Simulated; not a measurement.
Reactions of C3H5FZn (`CC(F)=[CH][ZnH]`).

Isolated molecules relaxed with PBE0-D4/def2-TZVP; ΔE leaves out vibrations. CBS: MP2 limit from def2 TZ/QZ plus the TZ coupled-cluster correction, frozen cores. This one scheme is used for every species, atoms too. Double bonds are as drawn, so ΔE can hold a change between cis and trans. No spin–orbit coupling; open shells (•) take unrestricted orbitals. Spin–orbit coupling would lower the free atoms: a little for C, F. Bonds to Zn are less sure, by a few kJ/mol each and by 10 to 20 or more in all where they break to atoms, as the def2 sets lack core-valence functions. Scalar relativity is left out up to krypton. Each species was taken in one conformer, which may not be the lowest.

Question: Order these by ΔE at CCSD(T)/CBS, lowest first. (Best estimate.)
A. `C/C(F)=[CH]\[ZnH]` + `C[SiH2]N` → `C[SiH2][NH][ZnH]` + `C=C(C)F`
B. `C/C(F)=[CH]\[ZnH]` + NH₃ → `C/C(F)=C/N` + `[ZnH2]`
C. `C/C(F)=[CH]\[ZnH]` → 3 C• + F• + 5 H• + Zn (atom)
D. `C/C(F)=[CH]\[ZnH]` → `C/C=[C](/F)[ZnH]`
E. `C/C(F)=[CH]\[ZnH]` + `N=CO` → `O/C=[N]/[ZnH]` + `C=C(C)F`
F. `C/C(F)=[CH]\[ZnH]` + H–F → `[F][ZnH]` + `C=C(C)F`
G. `C/C(F)=[CH]\[ZnH]` + `C=C=C` → `C=C=[CH][ZnH]` + `C=C(C)F`

Answer: F (-0.91 eV), A (-0.46 eV), E (-0.30 eV), G (-0.13 eV), D (+0.28 eV), B (+0.66 eV), C (+37.45 eV).

Largest T1 diagnostic: 0.018, for `[F][ZnH]`.

Wall-clock times of runs on species here (2 to 11 atoms): PBE0-D4/def2-TZVP relaxation (14 runs), 0.76 to 52 s each; PBE0-D4/def2-TZVP vibrational analysis (12 runs), 1.2 s to 2.6 min each. They ran on 2 to 4 threads of various AMD EPYC, Arm Neoverse and Intel Xeon processors (where recorded). Some hosts were shared with other jobs. The program was a development build.
